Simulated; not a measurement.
Born–Oppenheimer molecular dynamics of CH$_{8}$O$_{2}$Si (12 atoms, charge 0, multiplicity 1). It starts at the highest image of a converged band. Of that band: Neighbouring images differ by up to 1.5 eV, so the band resolves the path poorly. A vibrational analysis at the climbing image gives one clearly imaginary mode, 1070i cm⁻¹: a first-order saddle point.

The calculation used RKS PBE-D4/def2-SVP.

* ensemble: NVE (velocity Verlet)
* time step: 0.5 fs
* steps asked: 200
* starting velocities drawn for: 300 K
* seed: 4297

Frames 2.5 fs apart, positions in Å, forces in eV/Å.

Velocities at 40.0 fs (Å/ps):

```
Si -8.74 -5.12 11.59
H 68.61 6.19 20.05
O 4.26 7.46 -9.23
C -2.26 5.54 -4.54
H 7.43 6.21 2.56
H -28.46 3.10 2.45
H 106.98 -7.62 37.21
O 4.70 -5.06 -11.34
H -20.47 -15.39 1.48
H -1.20 14.38 -2.48
H -13.81 17.25 -3.79
H 8.98 14.27 0.24
```

```xyz
12
Properties=species:S:1:pos:R:3:forces:R:3 time_fs=40.0 energy_less_start_eV=-1.348 T=1342
Si -1.029 0.627 -0.096 1.32 0.54 1.76
H 3.366 0.676 0.663 0.87 -0.72 0.79
O -0.358 -0.845 0.235 -0.25 -0.91 -0.72
C 0.702 -1.589 0.809 -0.46 0.98 0.32
H -2.506 0.522 -0.121 -0.30 -0.29 -0.20
H -0.477 1.525 0.985 -0.44 -0.07 0.36
H 2.908 1.063 0.244 -0.89 0.74 -0.80
O -0.409 1.530 -1.325 0.07 0.25 -1.47
H 1.693 -1.351 0.381 0.14 0.23 -0.26
H 0.762 -1.317 1.904 0.03 -0.55 -0.37
H 0.541 -2.674 0.629 -0.17 0.06 0.31
H -0.785 1.573 -2.226 0.08 -0.27 0.29
12
Properties=species:S:1:pos:R:3:forces:R:3 time_fs=42.5 energy_less_start_eV=-1.351 T=1345
Si -1.049 0.615 -0.066 1.85 1.79 -0.13
H 3.575 0.659 0.748 0.33 -0.31 0.33
O -0.348 -0.828 0.211 -0.17 -1.12 -0.57
C 0.694 -1.573 0.800 -1.21 0.91 0.70
H -2.502 0.528 -0.121 -0.77 -0.37 -0.20
H -0.559 1.532 1.004 -0.24 0.05 0.52
H 3.137 1.077 0.302 -0.35 0.31 -0.34
O -0.398 1.518 -1.354 0.10 -0.52 1.03
H 1.660 -1.379 0.370 1.12 0.51 -0.69
H 0.760 -1.298 1.886 0.03 -0.47 -0.20
H 0.501 -2.636 0.629 -0.20 -0.52 0.31
H -0.767 1.601 -2.229 -0.50 -0.25 -0.77
12
Properties=species:S:1:pos:R:3:forces:R:3 time_fs=45.0 energy_less_start_eV=-1.307 T=1313
Si -1.066 0.607 -0.036 1.29 2.61 -1.42
H 3.804 0.625 0.852 -1.01 1.07 -1.13
O -0.339 -0.816 0.184 -0.14 -1.15 -0.37
C 0.681 -1.552 0.792 0.07 0.12 -0.56
H -2.540 0.512 -0.132 -0.31 -0.36 -0.15
H -0.656 1.541 1.052 -0.11 0.00 0.41
H 3.345 1.108 0.341 0.99 -1.07 1.13
O -0.386 1.503 -1.381 -0.52 -0.79 1.13
H 1.681 -1.379 0.325 -0.14 0.16 -0.02
H 0.759 -1.306 1.859 0.06 -0.06 0.49
H 0.450 -2.625 0.647 0.03 -0.16 0.26
H -0.773 1.613 -2.266 -0.21 -0.38 0.24
12
Properties=species:S:1:pos:R:3:forces:R:3 time_fs=47.5 energy_less_start_eV=-1.271 T=1283
Si -1.079 0.605 -0.009 0.40 3.01 -2.13
H 3.984 0.642 0.901 0.32 -0.38 0.39
O -0.330 -0.807 0.157 -0.25 -0.93 -0.20
C 0.669 -1.531 0.783 1.03 -0.80 -0.84
H -2.595 0.475 -0.152 0.46 -0.25 -0.06
H -0.760 1.549 1.124 -0.03 -0.21 0.07
H 3.600 1.087 0.433 -0.34 0.37 -0.40
O -0.375 1.486 -1.403 -0.96 -0.86 1.18
H 1.696 -1.369 0.278 -1.03 -0.13 0.56
H 0.763 -1.317 1.858 0.05 0.24 0.39
H 0.401 -2.622 0.680 0.33 0.39 0.12
H -0.793 1.602 -2.291 0.02 -0.45 0.94
12
Properties=species:S:1:pos:R:3:forces:R:3 time_fs=50.0 energy_less_start_eV=-1.190 T=1220
Si -1.092 0.609 0.014 0.00 2.83 -2.48
H 4.181 0.638 0.972 0.62 -0.82 0.85
O -0.322 -0.802 0.128 -0.55 -0.47 -0.13
C 0.661 -1.514 0.770 0.79 -1.04 0.48
H -2.624 0.423 -0.176 0.82 -0.10 0.01
H -0.865 1.545 1.200 0.08 -0.38 -0.27
H 3.838 1.087 0.504 -0.64 0.81 -0.86
O -0.368 1.465 -1.420 -0.60 -1.01 2.62
H 1.658 -1.365 0.260 -0.37 -0.14 0.36
H 0.769 -1.315 1.876 -0.04 0.33 -0.44
H 0.371 -2.599 0.720 0.38 0.24 -0.09
H -0.815 1.567 -2.269 -0.50 -0.25 -0.06
12
Properties=species:S:1:pos:R:3:forces:R:3 time_fs=52.5 energy_less_start_eV=-1.094 T=1148
Si -1.105 0.619 0.031 0.21 2.09 -2.66
H 4.406 0.598 1.081 -0.79 1.15 -1.19
O -0.316 -0.799 0.099 -0.85 -0.01 -0.06
C 0.656 -1.501 0.759 -0.30 -0.73 1.59
H -2.607 0.365 -0.199 0.61 0.04 0.01
H -0.965 1.520 1.261 0.23 -0.33 -0.38
H 4.046 1.122 0.536 0.78 -1.15 1.19
O -0.364 1.441 -1.428 -0.64 -0.88 2.89
H 1.602 -1.369 0.261 1.18 0.00 -0.35
H 0.772 -1.293 1.871 -0.07 0.41 -0.62
H 0.363 -2.565 0.755 0.20 -0.42 -0.21
H -0.865 1.515 -2.247 -0.56 -0.16 -0.19
12
Properties=species:S:1:pos:R:3:forces:R:3 time_fs=55.0 energy_less_start_eV=-1.196 T=1225
Si -1.117 0.633 0.043 0.86 1.12 -2.77
H 4.595 0.612 1.133 -0.02 0.02 -0.02
O -0.313 -0.796 0.069 -0.86 0.16 0.13
C 0.651 -1.492 0.756 0.07 -0.43 0.67
H -2.556 0.309 -0.223 -0.08 0.10 -0.09
H -1.052 1.475 1.301 0.35 -0.09 -0.25
H 4.290 1.103 0.625 0.00 -0.03 0.02
O -0.362 1.413 -1.425 -1.51 -0.55 1.72
H 1.606 -1.375 0.246 0.82 -0.09 -0.16
H 0.772 -1.246 1.833 -0.01 0.49 0.07
H 0.367 -2.553 0.778 0.07 -0.57 -0.20
H -0.944 1.453 -2.228 0.29 -0.13 0.87
12
Properties=species:S:1:pos:R:3:forces:R:3 time_fs=57.5 energy_less_start_eV=-1.154 T=1193
Si -1.127 0.650 0.048 1.46 0.13 -2.75
H 4.785 0.621 1.192 0.68 -1.27 1.31
O -0.313 -0.793 0.040 -0.56 0.01 0.42
C 0.646 -1.486 0.755 1.07 -0.52 -0.73
H -2.510 0.259 -0.252 -0.70 0.13 -0.20
H -1.118 1.426 1.326 0.42 0.20 0.00
H 4.532 1.090 0.708 -0.69 1.26 -1.31
O -0.366 1.383 -1.415 -1.53 -0.25 1.76
H 1.654 -1.386 0.223 -0.62 -0.19 0.54
H 0.772 -1.171 1.798 0.04 0.37 0.52
H 0.377 -2.570 0.790 0.12 0.12 -0.08
H -1.009 1.385 -2.165 0.31 0.01 0.52
12
Properties=species:S:1:pos:R:3:forces:R:3 time_fs=60.0 energy_less_start_eV=-1.111 T=1161
Si -1.134 0.667 0.048 1.36 -0.88 -2.45
H 5.004 0.577 1.303 -0.53 1.13 -1.16
O -0.316 -0.789 0.013 -0.19 -0.25 0.70
C 0.647 -1.482 0.752 0.99 -0.09 -0.38
H -2.501 0.217 -0.292 -0.59 0.32 -0.14
H -1.159 1.387 1.350 0.42 0.33 0.07
H 4.745 1.127 0.738 0.53 -1.13 1.16
O -0.375 1.353 -1.399 -0.78 0.18 2.28
H 1.671 -1.407 0.230 -0.85 -0.07 0.52
H 0.773 -1.077 1.789 -0.03 -0.21 -0.11
H 0.392 -2.582 0.797 0.05 0.56 0.11
H -1.060 1.316 -2.075 -0.37 0.11 -0.61
12
Properties=species:S:1:pos:R:3:forces:R:3 time_fs=62.5 energy_less_start_eV=-1.108 T=1157
Si -1.139 0.682 0.043 0.69 -1.85 -1.68
H 5.199 0.585 1.361 -0.17 0.40 -0.41
O -0.319 -0.787 -0.012 0.08 -0.44 0.88
C 0.651 -1.478 0.747 -0.20 0.86 0.57
H -2.525 0.196 -0.340 -0.03 0.59 0.08
H -1.175 1.368 1.377 0.38 0.28 -0.14
H 4.981 1.113 0.820 0.16 -0.40 0.41
O -0.388 1.323 -1.375 -1.15 0.69 1.07
H 1.644 -1.432 0.264 0.25 0.16 -0.22
H 0.772 -0.994 1.774 -0.07 -0.71 -0.52
H 0.410 -2.565 0.811 -0.20 0.19 0.28
H -1.125 1.254 -2.013 0.25 0.23 -0.34
12
Properties=species:S:1:pos:R:3:forces:R:3 time_fs=65.0 energy_less_start_eV=-0.928 T=1020
Si -1.141 0.693 0.034 0.02 -2.59 -0.50
H 5.388 0.605 1.408 0.55 -1.60 1.64
O -0.322 -0.786 -0.033 0.21 -0.56 1.02
C 0.655 -1.470 0.745 -1.11 1.30 0.48
H -2.552 0.208 -0.383 0.34 0.71 0.28
H -1.168 1.364 1.395 0.34 0.16 -0.40
H 5.222 1.088 0.914 -0.55 1.60 -1.64
O -0.404 1.296 -1.347 -1.38 1.26 -0.51
H 1.631 -1.448 0.285 1.02 0.25 -0.74
H 0.769 -0.951 1.733 0.00 -0.58 0.02
H 0.416 -2.537 0.841 -0.39 -0.33 0.34
H -1.175 1.206 -1.971 0.95 0.37 0.01
12
Properties=species:S:1:pos:R:3:forces:R:3 time_fs=67.5 energy_less_start_eV=-0.912 T=1007
Si -1.144 0.699 0.024 -0.41 -3.06 0.82
H 5.599 0.562 1.519 -0.28 1.01 -1.04
O -0.324 -0.787 -0.051 0.24 -0.62 1.18
C 0.654 -1.456 0.744 -0.30 0.51 -0.87
H -2.561 0.262 -0.410 0.30 0.59 0.36
H -1.141 1.371 1.391 0.28 0.09 -0.47
H 5.442 1.125 0.944 0.28 -1.02 1.04
O -0.426 1.273 -1.320 -0.08 2.00 -1.21
H 1.668 -1.451 0.269 -0.21 0.15 -0.18
H 0.765 -0.939 1.696 0.13 0.04 0.92
H 0.401 -2.524 0.889 -0.24 -0.04 0.16
H -1.176 1.179 -1.935 0.29 0.34 -0.71
```

Of the whole run (100 fs, mean temperature of the second half 1156 K): The conserved energy stayed within 0.26 meV per atom of its start (net change 0.16 meV per atom), so the integration is sound. The kinetic energy rose, since the run started high on the potential surface and went downhill. It ends in pieces (CH6O2Si + H2), so much of that is their flight and rotation, not heat. A run of 0.1 ps of so small a system gives no equilibrium averages. The orbitals stay closed-shell, which can raise the energy where a bond breaks towards radicals; this wasn't checked here.

The run took 5.4 min on 2 threads of AMD EPYC 7R13 Processor (Zen 3), with other jobs on the host, peak memory 0.16 GiB.
